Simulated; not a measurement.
Gas-phase electronic energies from the program, PBE0-D4/def2-TZVP geometries. CBS: MP2 limit from def2 TZ/QZ plus the TZ coupled-cluster correction, frozen cores. DFT in def2-TZVPP. B3LYP here is the variant with VWN-RPA as its local correlation; programs differ in this. One conformer a species, not always the lowest.

Consider the redistribution: `O=C[SiH](O)S` + `O[SiH2][SiH2]O[SiH3]` → `O[SiH2][SiH](O)S` + `O=C[SiH2]O[SiH3]`.

`O=C[SiH](O)S`:

```xyz
9

O    -1.552    0.605   -1.216
C    -1.339    0.020   -0.179
Si    0.409    0.188    0.604
O     1.132    1.306   -0.341
S     1.341   -1.722    0.629
H    -2.135   -0.620    0.264
H     0.368    0.593    2.027
H     0.584    1.554   -1.096
H     1.193   -1.924   -0.692
```

`O[SiH2][SiH2]O[SiH3]`:

Cartesian coordinates in Å:
```
O -2.156 -0.364 0.670
Si -1.435 1.125 0.692
Si 0.363 1.217 -0.827
O 1.389 -0.044 -0.547
Si 1.457 -1.633 -0.192
H -1.619 -1.111 0.942
H -2.490 2.099 0.314
H -0.944 1.466 2.061
H -0.122 1.141 -2.233
H 1.142 2.475 -0.674
H 0.448 -1.962 0.860
H 2.807 -1.954 0.326
H 1.160 -2.456 -1.392
```

`O[SiH2][SiH](O)S`:

Z-matrix (Å, degrees):
```
Si
Si 1 2.344
O 1 1.655 2 107.1
H 1 1.492 2 110.6 3 -122.1
H 1 1.483 2 112.0 3 116.3
S 2 2.140 1 112.2 3 -72.8
O 2 1.656 1 101.7 3 47.7
H 2 1.489 1 117.0 3 169.8
H 3 0.960 1 115.7 2 -49.4
H 6 1.345 2 94.8 1 43.8
H 7 0.960 2 117.4 1 -170.0
```

`O=C[SiH2]O[SiH3]`:

Z-matrix (Å, degrees):
```
Si
C 1 1.920
O 1 1.620 2 107.1
H 1 1.486 2 108.9 3 120.4
H 1 1.486 2 108.8 3 -120.4
O 2 1.208 1 119.2 3 -0.1
H 2 1.116 1 121.5 3 180.0
Si 3 1.648 1 143.9 2 -0.5
H 8 1.485 3 106.2 1 -179.4
H 8 1.482 3 110.7 1 62.1
H 8 1.482 3 110.7 1 -61.0
```

Q: Is it downhill or uphill in electronic energy at CCSD(T)/CBS, and by how much? (Best estimate.)

A: Computed: Downhill: ΔE = -5.4 kJ/mol.

Q: What do these levels give: PBE-D4, r2SCAN-D4, B3LYP-D4, r2SCAN, PBE0, B3LYP? (Estimate.)

A: The calculation gave: PBE-D4 -2.8, r2SCAN-D4 -3.9, B3LYP-D4 -5.2, r2SCAN -4.0, PBE0 -3.8, B3LYP -4.6 kJ/mol.

Largest T1 diagnostic among the species: 0.014.

Wall-clock times of runs on species here (9 to 13 atoms): PBE-D4/def2-TZVPP single point (4 runs), 1.6 to 3.8 s each; PBE0-D4/def2-TZVPP single point (4 runs), 2 to 4.9 s each; B3LYP-D4/def2-TZVPP single point (4 runs), 2.9 to 8 s each; PBE0-D4/def2-TZVP relaxation (4 runs), 26 s to 3.7 min each; CCSD(T)/def2-TZVPP single point (4 runs), 59 s to 6 min each; PBE0-D4/def2-TZVP vibrational analysis, 4 min. They ran on 4 threads of Arm Neoverse V1 or Intel Xeon Platinum 8488C. The hosts were shared, so the times are rough. The program was a development build.
